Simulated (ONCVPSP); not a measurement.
Pseudopotential generation for Pb: ONCV, LDA (Perdew-Zunger), scalar-relativistic.

Pb (Z = 82), optimised norm-conserving Vanderbilt (ONCV), made with ONCVPSP 4.0.1 (LDA (Perdew-Zunger), scalar-relativistic). Core [Xe] 4f14, reference 5d10 6s2 (charge +2). Waves: 6s: rc 1.60 bohr, ncon 4, nbas 8, qcut 4.3 1/bohr, 1 projector; p scattering state at 0.05 Ha: rc 1.45 bohr, ncon 4, nbas 7, qcut 6.6 1/bohr, 2 projectors, debl 1 Ha; 5d: rc 1.50 bohr, ncon 3, nbas 8, qcut 11.1 1/bohr, 2 projectors, debl 2 Ha. Local part: polynomial inside 1.35 bohr (lpopt 5, dvloc0 0 Ha). Core correction: none.

All-electron outer shells of the reference configuration (LDA (Perdew-Zunger), scalar-relativistic, ld1.x):

```tsv
shell	level (eV)	outermost node (bohr)	outermost maximum (bohr)
5p	-102.86	0.49	0.88
5d	-38.07	0.52	1.07
6s	-27.88	1.01	1.93
```

(1) Does the generator finish with these settings?

## Answers

(1) No. ONCVPSP 4.0.1 stopped with "optimize: ERROR ps0norm > uunorm, code will stop": the continuity conditions at rc already need more norm inside rc than the all-electron wave has, so norm conservation cannot be met. It happened in the s channel.

Cost: the ONCVPSP run behind this lasted 0.33 s of wall time on one thread (processor not recorded).
